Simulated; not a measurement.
Results of a calculation; reference values are marked as such.
All-electron atom: No40+ in [Kr] 4d10 4f14 5s2.

Code: a radial shooting solver on a logarithmic mesh with Libxc functionals. Model: scalar-relativistic Kohn-Sham, r2SCAN, spin-polarised, spherical densities, finite nucleus; meta-GGA in the generalised Kohn-Sham scheme; Fermi nuclear charge, rms radius 5.9 fm (estimated from 0.836 A^(1/3) + 0.57 fm).

Energy parts (eV):
| part | energy |
|---|---|
| total | -972113.68 |
| kinetic | 1206275.06 |
| electron-nucleus | -2426117.29 |
| Hartree | 261720.44 |
| exchange-correlation | -13991.88 |

Orbitals (lengths in bohr, moments of r in powers of bohr):
orbital  occ.  eigenvalue (eV)       <r^4>      <r>      <r^2>
1s          2        -151533.2   1.106e-07  0.01161  0.0001927
2s          2        -30703.96  0.00001429  0.04867   0.002835
2p          6        -24728.31  0.00001471  0.04689   0.002704
3s          2        -9029.742   0.0004987   0.1258    0.01815
3p          6        -7401.572   0.0006507   0.1325    0.02039
3d         10        -6212.666   0.0005098   0.1212    0.01715
4s          2        -3397.889    0.009211   0.2675    0.08066
4p          6        -2859.350     0.01321   0.2910    0.09599
4d         10        -2398.571     0.01546   0.2980     0.1017
4f         14        -1946.800     0.01381   0.2827    0.09170
5s          2        -1685.208      0.1054   0.5009     0.2796

The highest occupied level is 5s at -1685.2 eV. The density falls to 0.001 e/bohr^3 at r = 1.10 bohr. The electron density at the nucleus is 1.637e+07 e/bohr^3 (large components only). For comparison, the ionisation energy in NIST's Atomic Spectra Database is 1680 eV (theoretical). In exact Kohn-Sham theory the highest level is minus the ionisation energy, but local and semilocal functionals leave it too shallow, through self-interaction and a potential that decays too fast; potentials with the right tail come closer.

Beside tabulated values, note that scalar-relativistic runs lack spin-orbit coupling.

Time and hardware: the calculation behind this took 0.22 s (wall time) on one thread (processor not recorded).
